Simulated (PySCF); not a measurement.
PySCF input file for fulvene (C6H6), SMILES C=C1C=CC=C1, HF/def2-TZVP. Coordinates come from a PBE0-D3(BJ)/def2-SVP optimisation.

```python
import numpy as np
from pyscf import gto, scf, dft, lo
from pyscf.data import radii
from pyscf.prop.polarizability import rks as pol

mol = gto.M(
    atom='''
    C     0.00000000   -0.00000000    2.10122516
    C     0.00000000    0.00000000    0.75666139
    C     0.00000000   -1.17728013   -0.12368514
    C     0.00000000   -0.73492262   -1.40364831
    C     0.00000000    0.73492262   -1.40364831
    C     0.00000000    1.17728013   -0.12368513
    H     0.00000000    0.93452562    2.66878172
    H     0.00000000   -0.93452561    2.66878172
    H     0.00000000   -2.21020832    0.22331502
    H     0.00000000   -1.35421910   -2.30175574
    H     0.00000000    1.35421912   -2.30175573
    H     0.00000000    2.21020831    0.22331502
    ''',
    basis='def2-TZVP',
    charge=0,
    spin=0,
    symmetry=True,
    max_memory=1600,
    verbose=4,
)
mf = scf.RHF(mol).density_fit(auxbasis='def2-universal-jkfit')
mf.conv_tol = 1e-10
mf.max_cycle = 100
mf.kernel()
mf.analyze()

# [left out here: the lines that compute and print the populations, bond orders and multipoles]
```

Output:

```
PySCF version 2.14.0

[INPUT] verbose = 4
[INPUT] num. atoms = 12
[INPUT] num. electrons = 42
[INPUT] charge = 0
[INPUT] spin (= nelec alpha-beta = 2S) = 0
[INPUT] symmetry True subgroup None
[INPUT] Mole.unit = angstrom
[INPUT] Symbol           X                Y                Z      unit          X                Y                Z       unit  Magmom
[INPUT]  1 C      0.000000000000   0.000000000000   2.101225160000 AA    0.000000000000   0.000000000000   3.970740078445 Bohr   0.0
[INPUT]  2 C      0.000000000000   0.000000000000   0.756661390000 AA    0.000000000000   0.000000000000   1.429882796133 Bohr   0.0
[INPUT]  3 C      0.000000000000  -1.177280130000  -0.123685140000 AA    0.000000000000  -2.224737017592  -0.233731040278 Bohr   0.0
[INPUT]  4 C      0.000000000000  -0.734922620000  -1.403648310000 AA    0.000000000000  -1.388802474548  -2.652510881109 Bohr   0.0
[INPUT]  5 C      0.000000000000   0.734922620000  -1.403648310000 AA    0.000000000000   1.388802474548  -2.652510881109 Bohr   0.0
[INPUT]  6 C      0.000000000000   1.177280130000  -0.123685130000 AA    0.000000000000   2.224737017592  -0.233731021381 Bohr   0.0
[INPUT]  7 H      0.000000000000   0.934525620000   2.668781720000 AA    0.000000000000   1.765997478189   5.043266537046 Bohr   0.0
[INPUT]  8 H      0.000000000000  -0.934525610000   2.668781720000 AA    0.000000000000  -1.765997459292   5.043266537046 Bohr   0.0
[INPUT]  9 H      0.000000000000  -2.210208320000   0.223315020000 AA    0.000000000000  -4.176688403035   0.422004227302 Bohr   0.0
[INPUT] 10 H      0.000000000000  -1.354219100000  -2.301755740000 AA    0.000000000000  -2.559103211655  -4.349687954246 Bohr   0.0
[INPUT] 11 H      0.000000000000   1.354219120000  -2.301755730000 AA    0.000000000000   2.559103249450  -4.349687935348 Bohr   0.0
[INPUT] 12 H      0.000000000000   2.210208310000   0.223315020000 AA    0.000000000000   4.176688384138   0.422004227302 Bohr   0.0

nuclear repulsion = 200.618006681572
point group symmetry = C2v
symmetry origin: [ 0.00000000e+00  8.99869576e-10 -1.34980440e-09]
symmetry axis x: [1. 0. 0.]
symmetry axis y: [ 0.0000000e+00  1.0000000e+00 -1.5496464e-09]
symmetry axis z: [0.0000000e+00 1.5496464e-09 1.0000000e+00]
num. orbitals of irrep A1 = 85
num. orbitals of irrep A2 = 29
num. orbitals of irrep B1 = 37
num. orbitals of irrep B2 = 71
number of shells = 90
number of NR pGTOs = 324
number of NR cGTOs = 222
basis = def2-TZVP
ecp = {}


[settings echo left out]
init E= -232.264624064556
HOMO (A2) = -0.20211343059058  LUMO (B1) = -0.0448296480762964  gap/eV = 4.27991
cycle= 1 E= -230.654442362323  delta_E= 1.61  |g|= 0.416  |ddm|= 2.71
HOMO (A2) = -0.312452082482713  LUMO (B1) = 0.035314426421151  gap/eV = 9.46321
cycle= 2 E= -230.719369107065  delta_E= -0.0649  |g|= 0.126  |ddm|= 0.516
HOMO (A2) = -0.310282061714425  LUMO (B1) = 0.0652959375146417  gap/eV = 10.22000
cycle= 3 E= -230.725025467394  delta_E= -0.00566  |g|= 0.0532  |ddm|= 0.225
HOMO (A2) = -0.305813554977447  LUMO (B1) = 0.0618055412780557  gap/eV = 10.00343
cycle= 4 E= -230.725924402995  delta_E= -0.000899  |g|= 0.0122  |ddm|= 0.0657
HOMO (A2) = -0.308398490784058  LUMO (B1) = 0.0609488645131174  gap/eV = 10.05045
cycle= 5 E= -230.72598213325  delta_E= -5.77e-05  |g|= 0.00405  |ddm|= 0.0212
HOMO (A2) = -0.308078943886056  LUMO (B1) = 0.0616328724478042  gap/eV = 10.06037
cycle= 6 E= -230.725994960332  delta_E= -1.28e-05  |g|= 0.00189  |ddm|= 0.00924
HOMO (A2) = -0.308197471073626  LUMO (B1) = 0.0618060061211437  gap/eV = 10.06831
cycle= 7 E= -230.725998425124  delta_E= -3.46e-06  |g|= 0.00069  |ddm|= 0.00569
HOMO (A2) = -0.308373747014375  LUMO (B1) = 0.0617877545448078  gap/eV = 10.07261
cycle= 8 E= -230.725998849091  delta_E= -4.24e-07  |g|= 0.000258  |ddm|= 0.00213
HOMO (A2) = -0.308368806450234  LUMO (B1) = 0.0618109598903688  gap/eV = 10.07310
cycle= 9 E= -230.725998889204  delta_E= -4.01e-08  |g|= 8.46e-05  |ddm|= 0.000528
HOMO (A2) = -0.308377543815814  LUMO (B1) = 0.0618074754299919  gap/eV = 10.07325
cycle= 10 E= -230.725998893823  delta_E= -4.62e-09  |g|= 2.74e-05  |ddm|= 0.000215
HOMO (A2) = -0.308381931904426  LUMO (B1) = 0.0618044290509584  gap/eV = 10.07328
cycle= 11 E= -230.725998894365  delta_E= -5.42e-10  |g|= 1.05e-05  |ddm|= 7.17e-05
HOMO (A2) = -0.308383227797459  LUMO (B1) = 0.0618038358526775  gap/eV = 10.07330
cycle= 12 E= -230.725998894443  delta_E= -7.8e-11  |g|= 2.53e-06  |ddm|= 3.57e-05
HOMO (A2) = -0.308383264155999  LUMO (B1) = 0.0618036465210418  gap/eV = 10.07330
Extra cycle  E= -230.725998894447  delta_E= -4.6e-12  |g|= 1.09e-06  |ddm|= 5.2e-06
converged SCF energy = -230.725998894447
**** SCF Summaries ****
Total Energy =                        -230.725998894447400
Nuclear Repulsion Energy =             200.618006681572012
One-electron Energy =                 -707.770266318664085
Two-electron Energy =                  276.426260742644672
Two-electron Coulomb Energy =          309.633635605327015
[...]
pop of  2 C 3s            0.00351
pop of  2 C 4s            0.00039
pop of  2 C 5s            0.00011
pop of  2 C 2px           1.02670
pop of  2 C 2py           1.06222
pop of  2 C 2pz           1.03078
pop of  2 C 3px           0.00879
pop of  2 C 3py           0.00357
pop of  2 C 3pz           0.00529
pop of  2 C 4px           0.00013
pop of  2 C 4py           0.00076
pop of  2 C 4pz           0.00049
pop of  2 C 3dxy          0.00052
pop of  2 C 3dyz          0.00269
pop of  2 C 3dz^2         0.00197
pop of  2 C 3dxz          0.00220
pop of  2 C 3dx2-y2       0.00259
pop of  2 C 4dxy          0.00020
pop of  2 C 4dyz          0.00045
pop of  2 C 4dz^2         0.00067
pop of  2 C 4dxz          0.00003
pop of  2 C 4dx2-y2       0.00024
pop of  2 C 4f-3          0.00055
pop of  2 C 4f-2          0.00003
pop of  2 C 4f-1          0.00047
pop of  2 C 4f+0          0.00057
pop of  2 C 4f+1          0.00016
pop of  2 C 4f+2          0.00046
pop of  2 C 4f+3          0.00022
pop of  3 C 1s            1.99999
pop of  3 C 2s            0.98905
pop of  3 C 3s            0.00358
pop of  3 C 4s            0.00038
pop of  3 C 5s            0.00010
pop of  3 C 2px           0.99049
pop of  3 C 2py           1.02101
pop of  3 C 2pz           1.07875
pop of  3 C 3px           0.00711
pop of  3 C 3py           0.00464
pop of  3 C 3pz           0.00430
pop of  3 C 4px           0.00013
pop of  3 C 4py           0.00035
pop of  3 C 4pz           0.00075
pop of  3 C 3dxy          0.00122
pop of  3 C 3dyz          0.00146
pop of  3 C 3dz^2         0.00317
pop of  3 C 3dxz          0.00176
pop of  3 C 3dx2-y2       0.00271
pop of  3 C 4dxy          0.00003
pop of  3 C 4dyz          0.00083
pop of  3 C 4dz^2         0.00023
pop of  3 C 4dxz          0.00008
pop of  3 C 4dx2-y2       0.00020
pop of  3 C 4f-3          0.00036
pop of  3 C 4f-2          0.00002
pop of  3 C 4f-1          0.00101
pop of  3 C 4f+0          0.00033
pop of  3 C 4f+1          0.00014
pop of  3 C 4f+2          0.00035
pop of  3 C 4f+3          0.00017
pop of  4 C 1s            1.99999
pop of  4 C 2s            0.98905
pop of  4 C 3s            0.00358
pop of  4 C 4s            0.00038
pop of  4 C 5s            0.00010
pop of  4 C 2px           0.99049
pop of  4 C 2py           1.02101
pop of  4 C 2pz           1.07875
pop of  4 C 3px           0.00711
pop of  4 C 3py           0.00464
pop of  4 C 3pz           0.00430
pop of  4 C 4px           0.00013
pop of  4 C 4py           0.00035
pop of  4 C 4pz           0.00075
pop of  4 C 3dxy          0.00122
pop of  4 C 3dyz          0.00146
pop of  4 C 3dz^2         0.00317
pop of  4 C 3dxz          0.00176
pop of  4 C 3dx2-y2       0.00271
pop of  4 C 4dxy          0.00003
pop of  4 C 4dyz          0.00083
pop of  4 C 4dz^2         0.00023
pop of  4 C 4dxz          0.00008
pop of  4 C 4dx2-y2       0.00020
pop of  4 C 4f-3          0.00036
pop of  4 C 4f-2          0.00002
pop of  4 C 4f-1          0.00101
pop of  4 C 4f+0          0.00033
pop of  4 C 4f+1          0.00014
pop of  4 C 4f+2          0.00035
pop of  4 C 4f+3          0.00017
pop of  5 C 1s            1.99999
pop of  5 C 2s            0.98570
pop of  5 C 3s            0.00351
pop of  5 C 4s            0.00039
pop of  5 C 5s            0.00011
pop of  5 C 2px           1.02670
pop of  5 C 2py           1.06222
pop of  5 C 2pz           1.03078
pop of  5 C 3px           0.00879
pop of  5 C 3py           0.00357
pop of  5 C 3pz           0.00529
pop of  5 C 4px           0.00013
pop of  5 C 4py           0.00076
pop of  5 C 4pz           0.00049
pop of  5 C 3dxy          0.00052
pop of  5 C 3dyz          0.00269
pop of  5 C 3dz^2         0.00197
pop of  5 C 3dxz          0.00220
pop of  5 C 3dx2-y2       0.00259
pop of  5 C 4dxy          0.00020
pop of  5 C 4dyz          0.00045
pop of  5 C 4dz^2         0.00067
pop of  5 C 4dxz          0.00003
pop of  5 C 4dx2-y2       0.00024
pop of  5 C 4f-3          0.00055
pop of  5 C 4f-2          0.00003
pop of  5 C 4f-1          0.00047
pop of  5 C 4f+0          0.00057
pop of  5 C 4f+1          0.00016
pop of  5 C 4f+2          0.00046
pop of  5 C 4f+3          0.00022
pop of  6 H 1s            0.87436
pop of  6 H 2s            0.00604
pop of  6 H 3s            0.00216
pop of  6 H 2px           0.00014
pop of  6 H 2py           0.00104
pop of  6 H 2pz           0.00047
pop of  7 H 1s            0.87436
pop of  7 H 2s            0.00604
pop of  7 H 3s            0.00216
pop of  7 H 2px           0.00014
pop of  7 H 2py           0.00104
pop of  7 H 2pz           0.00047
pop of  8 H 1s            0.87834
pop of  8 H 2s            0.00571
pop of  8 H 3s            0.00216
pop of  8 H 2px           0.00017
pop of  8 H 2py           0.00117
pop of  8 H 2pz           0.00019
pop of  9 H 1s            0.87936
pop of  9 H 2s            0.00594
pop of  9 H 3s            0.00214
pop of  9 H 2px           0.00013
pop of  9 H 2py           0.00054
pop of  9 H 2pz           0.00083
pop of  10 H 1s           0.87936
pop of  10 H 2s           0.00594
pop of  10 H 3s           0.00214
pop of  10 H 2px          0.00013
pop of  10 H 2py          0.00054
pop of  10 H 2pz          0.00083
pop of  11 H 1s           0.87834
pop of  11 H 2s           0.00571
pop of  11 H 3s           0.00216
pop of  11 H 2px          0.00017
pop of  11 H 2py          0.00117
pop of  11 H 2pz          0.00019
 [note: PySCF takes these on meta-Lowdin orbitals]
 ** Mulliken atomic charges  **
charge of    0C =     -0.19011
charge of    1C =      0.02618
charge of    2C =     -0.14245
charge of    3C =     -0.11470
charge of    4C =     -0.11470
charge of    5C =     -0.14245
charge of    6H =      0.11580
charge of    7H =      0.11580
charge of    8H =      0.11226
charge of    9H =      0.11105
charge of   10H =      0.11105
charge of   11H =      0.11226
Dipole moment(X, Y, Z, Debye):  0.00000,  0.00000,  0.51356
Mulliken charges [-0.1802  0.1488 -0.2995 -0.0892 -0.0892 -0.2995  0.1406  0.1406  0.1295
  0.1343  0.1343  0.1295] spin [0. 0. 0. 0. 0. 0. 0. 0. 0. 0. 0. 0.]
lowdin charges [-0.1055 -0.1845 -0.1159 -0.1324 -0.1324 -0.1159  0.126   0.126   0.1351
  0.1322  0.1322  0.1351] spin [0. 0. 0. 0. 0. 0. 0. 0. 0. 0. 0. 0.]
meta_lowdin charges [-0.1901  0.0262 -0.1425 -0.1147 -0.1147 -0.1425  0.1158  0.1158  0.1123
  0.1111  0.1111  0.1123] spin [0. 0. 0. 0. 0. 0. 0. 0. 0. 0. 0. 0.]
IAO charges [-0.2427  0.0161 -0.1695 -0.1454 -0.1454 -0.1695  0.1451  0.1451  0.142
  0.1411  0.1411  0.142 ] spin [0. 0. 0. 0. 0. 0. 0. 0. 0. 0. 0. 0.]
bond order C1-C2: Mayer 1.747, Wiberg (Lowdin) 1.960
bond order C1-C3: Mayer 0.005, Wiberg (Lowdin) 0.213
bond order C2-C3: Mayer 1.031, Wiberg (Lowdin) 1.162
bond order C2-C4: Mayer -0.070, Wiberg (Lowdin) 0.265
bond order C3-C4: Mayer 1.911, Wiberg (Lowdin) 1.887
bond order C2-C5: Mayer -0.070, Wiberg (Lowdin) 0.265
bond order C3-C5: Mayer 0.024, Wiberg (Lowdin) 0.252
bond order C4-C5: Mayer 1.051, Wiberg (Lowdin) 1.237
bond order C1-C6: Mayer 0.005, Wiberg (Lowdin) 0.213
bond order C2-C6: Mayer 1.031, Wiberg (Lowdin) 1.162
bond order C3-C6: Mayer 0.075, Wiberg (Lowdin) 0.223
bond order C4-C6: Mayer 0.024, Wiberg (Lowdin) 0.252
bond order C5-C6: Mayer 1.911, Wiberg (Lowdin) 1.887
bond order C1-H7: Mayer 0.971, Wiberg (Lowdin) 0.893
bond order C2-H7: Mayer -0.011, Wiberg (Lowdin) 0.110
bond order C1-H8: Mayer 0.971, Wiberg (Lowdin) 0.893
bond order C2-H8: Mayer -0.011, Wiberg (Lowdin) 0.110
bond order C3-H9: Mayer 0.968, Wiberg (Lowdin) 0.854
bond order C4-H10: Mayer 0.965, Wiberg (Lowdin) 0.859
bond order C5-H11: Mayer 0.965, Wiberg (Lowdin) 0.859
bond order C6-H12: Mayer 0.968, Wiberg (Lowdin) 0.854
dipole / D [0.     0.     0.5136] traceless quadrupole (Buckingham) / D A [[-9.6103  0.      0.    ]
 [ 0.      2.8522 -0.    ]
 [ 0.     -0.      6.7581]]
ESP charges [-0.6738  0.6094 -0.5252 -0.0624 -0.0624 -0.5252  0.2461  0.2461  0.2286
  0.1452  0.1452  0.2286]
Isotropic polarizability 70.8044918337
Polarizability anisotropy 59.9909053863
```

The run converged.

Cost: around 30 core-seconds (rough).
